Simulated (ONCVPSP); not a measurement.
## Varying the ONCV potential for Fr

Base potential:

```
Element                 : Fr (Z = 87)
Generator               : ONCVPSP 4.0.1
Type                    : optimised norm-conserving Vanderbilt (ONCV)
Functional              : PBEsol
Relativity              : scalar-relativistic
Frozen core             : [Xe] 4f14 5d10
Valence charge          : 9
Reference configuration : 6s2 6p6 7s1
Partial waves           : 6s+7s: rc 3.40 bohr, ncon 4, nbas 8, qcut 4 1/bohr, 3 projectors, debl 1.1 Ha; 6p: rc 3.05 bohr, ncon 4, nbas 9, qcut 4.9 1/bohr, 2 projectors, debl 3.8 Ha; d scattering state at 0.12 Ha: rc 3.40 bohr, ncon 4, nbas 8, qcut 2.6 1/bohr, 2 projectors, debl 3.7 Ha
Local potential         : polynomial inside 2.20 bohr (lpopt 5, dvloc0 2 Ha)
Core correction         : polynomial model core, fcfact 0.3
```

In the d channel the program set the typed energies aside and used 0.050, 3.750 Ha.

All-electron outer shells of the reference configuration (PBEsol, scalar-relativistic, ld1.x):

```tsv
shell	level (eV)	outermost node (bohr)	outermost maximum (bohr)
6s	-28.53	0.88	1.58
6p	-12.24	1.01	1.93
7s	-2.17	2.12	4.58
```

Cutoffs, loose and tight: the cutoffs (Ha) at which the residual kinetic energy of the hardest occupied pseudo-wave falls to 1 and 0.1 mHa per electron. They do not see the model core or the augmentation charge, which bear on the density cutoff. Test errors are all-electron minus pseudo excitation energies from the reference, over the configurations 6s2 6p6 7s0; 6s2 6p6 7s0.5; 6s2 6p6 7s0 7p1; 6s2 6p5 7s1. A dash means not determined; rows that change the core or the reference have their own tests.

For the base: The cutoffs count occupied waves only; projector 2 of the d channel, the hardest unoccupied one, needs 33 Ha at the loose tolerance.

A true bound ghost makes a file unfit for plane-wave use even where its test errors are small: the radial tests pick states by their node count and pass the ghost by.

| change | outcome | cutoff, loose | cutoff, tight | bound ghosts | GHOST(+) flags above zero | largest test error (meV) |
| --- | --- | --- | --- | --- | --- | --- |
| base | generated, projector energies reset by the program | 6.0 Ha | 8.1 Ha | none | s, d | -22 |
| local potential polynomial inside 2.20 bohr (lpopt 5, dvloc0 -2.5 Ha) | generated, projector energies reset by the program | 6.0 Ha | 8.1 Ha | none | s, p, d | -21 |
| local potential polynomial inside 2.20 bohr (lpopt 5, dvloc0 -1 Ha) | generated, projector energies reset by the program | 6.0 Ha | 8.1 Ha | none | s, p, d | -21 |
| local potential polynomial inside 2.20 bohr (lpopt 5, dvloc0 0 Ha) | generated, projector energies reset by the program | 6.0 Ha | 8.1 Ha | none | s, d | -21 |
| local potential polynomial inside 2.20 bohr (lpopt 5, dvloc0 4.5 Ha) | generated, projector energies reset by the program | 6.0 Ha | 8.1 Ha | d | d | -21 |
| local potential polynomial inside 2.20 bohr (lpopt 5, dvloc0 5 Ha) | generated, projector energies reset by the program | 6.0 Ha | 8.1 Ha | d | d | -21 |
| local potential polynomial inside 2.20 bohr (lpopt 5, dvloc0 7 Ha) | generated, projector energies reset by the program | 6.0 Ha | 8.1 Ha | none | d | -22 |
| local potential polynomial inside 2.20 bohr (lpopt 5, dvloc0 8 Ha) | generated, projector energies reset by the program | 6.0 Ha | 8.1 Ha | none | p, d | -22 |

Question: What comes out with this change to the base: local potential polynomial inside 2.20 bohr (lpopt 5, dvloc0 9 Ha)?

Answer: outcome: generated, projector energies reset by the program; cutoff, loose: 6.0 Ha; cutoff, tight: 8.1 Ha; bound ghosts: p; GHOST(+) flags above zero: d; largest test error (meV): -22.

Question: What comes out with this change to the base: local potential polynomial inside 2.20 bohr (lpopt 5, dvloc0 2.5 Ha)?

Answer: outcome: generated, projector energies reset by the program; cutoff, loose: 6.0 Ha; cutoff, tight: 8.1 Ha; bound ghosts: none; GHOST(+) flags above zero: p, d; largest test error (meV): +30.

Reading the sweep of the dvloc0 (base included, trends over the rows without a ghost): The loose cutoff stays near 6.0 Ha. The median size of the test errors (rows with all tests solved) is not monotonic: lowest 1.2 meV at 2 Ha, highest 4.5 meV at 2.5 Ha. Bound ghosts are found at 4.5, 5, 9 Ha.

Timing: 10 timed runs behind this needed 5.6 to 5.8 s of wall time each (median 5.7 s), on one thread (processor not recorded).
